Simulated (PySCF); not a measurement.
H₅O₄Si, SMILES [OH2+][Si](O)(O)O, charge +1. Atoms are numbered in the order given.

```xyz
10

O      0.4324    -0.3699     1.5911
Si     0.1998    -0.0579     0.0328
O      0.0693    -1.2607    -1.0337
O      0.8766     1.3297    -0.4191
O     -1.5688     0.3961    -0.1610
H      0.2610    -1.2147     2.0284
H      0.7982    -1.7589    -1.4266
H      1.5854     1.7615     0.0778
H     -1.8465     1.3299    -0.0995
H     -2.0719    -0.0682    -0.8587
```
Charge +1, spin multiplicity 1.

The structure is a stationary point at r2SCAN-D4/def2-SVP. Other conformers were not sampled.

All values below come from PBE/def2-TZVP (PySCF).

ESP charges are fitted to the potential on shells at 1.4 to 2.0 van der Waals radii. Atomic charges (e):

| atom | meta-Löwdin | Mulliken | Löwdin | IAO | ESP fit |
|---|---|---|---|---|---|
| O1 | -0.69 | -0.39 | 0.00 | -0.74 | -0.59 |
| Si2 | 1.59 | 0.71 | -0.23 | 1.70 | 0.94 |
| O3 | -0.71 | -0.44 | -0.02 | -0.76 | -0.61 |
| O4 | -0.70 | -0.41 | -0.01 | -0.76 | -0.61 |
| O5 | -0.51 | -0.38 | 0.14 | -0.56 | -0.57 |
| H6 | 0.39 | 0.36 | 0.21 | 0.41 | 0.47 |
| H7 | 0.40 | 0.37 | 0.21 | 0.42 | 0.48 |
| H8 | 0.40 | 0.37 | 0.22 | 0.42 | 0.49 |
| H9 | 0.42 | 0.41 | 0.24 | 0.44 | 0.51 |
| H10 | 0.42 | 0.41 | 0.24 | 0.44 | 0.50 |

Computed Mayer and Wiberg (Löwdin basis) orders of the bonds:
```
bond    Mayer  Wiberg
------  -----  ------
O1–Si2   1.41    1.83
Si2–O3   1.34    1.79
Si2–O4   1.39    1.81
Si2–O5   0.68    1.00
O1–H6    0.84    0.98
O3–H7    0.84    0.99
O4–H8    0.84    0.98
O5–H9    0.82    0.97
O5–H10   0.82    0.96
```
